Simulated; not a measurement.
Consider the formal exchange of groups at the Se–Si bond: `CO[Si](Cl)(Cl)[SeH]` + `C[O][GaH2]` → `C[O][GaH][SeH]` + `CO[SiH](Cl)Cl`.

Gas-phase electronic energies from the program, PBE0-D4/def2-TZVP geometries. CCSD(T)/CBS is the MP2 limit (def2-TZVPP, def2-QZVPP) plus CCSD(T) − MP2 in def2-TZVPP, frozen cores. Functionals use def2-TZVPP. For Ga, Se outer-core shells are correlated without core-valence functions, which leaves a few kJ/mol of doubt a bond. Scalar relativity is left out up to krypton. One conformer a species, not always the lowest.

| level | ΔE (kcal/mol) |
| --- | --- |
| r2SCAN-D4 | -12.5 |
| ωB97M-V | -11.8 |
| B2PLYP | -13.9 |
| PBE | -12.5 |
| r2SCAN | -12.8 |
| PBE0 | -13.1 |
| SCS-MP2/def2-TZVPP | -13.5 |
| SCS-MP2/def2-QZVPP | -13.0 |

Q: What does CCSD(T)/CBS give? (Best estimate.)

A: The calculation gave: -12.7 kcal/mol. The listed levels differ from it by 0.2, 0.9, -1.2, 0.2, -0.1, -0.4, -0.8, -0.3 kcal/mol.

Largest T1 diagnostic among the species: 0.015.

In def2-TZVPP, CCSD(T) changes the Hartree–Fock value by +3.4 kcal/mol (the triples alone add +0.5 kcal/mol) and MP2 changes it by +4.1 kcal/mol. The D4 term adds +2.2 kcal/mol with B3LYP and +1.2 kcal/mol with PBE0; it sums over pairs of atoms, weighted by their polarisabilities, and B3LYP, whose exchange is more repulsive, gets the larger term.

B3LYP here is the variant with VWN-RPA as its local correlation; programs differ in this.

CCSD(T)/CBS has its own doubt, a few kJ/mol and more with outer-core shells, so smaller differences from it don't rank the levels.

Wall times of runs on species here (8 to 10 atoms): PBE0-D4/def2-TZVPP single point (4 runs), 3.3 to 7 s each on 2 to 4 threads, plus one NVIDIA H100 GPU for one of the runs; PBE0-D4/def2-TZVP vibrational analysis (3 runs), 2.3 to 2.7 min each on 2 to 4 threads. They ran on AMD EPYC 7R13 or Arm Neoverse V1 (where recorded). Some hosts and some GPUs were shared with other jobs. The program was a development build.
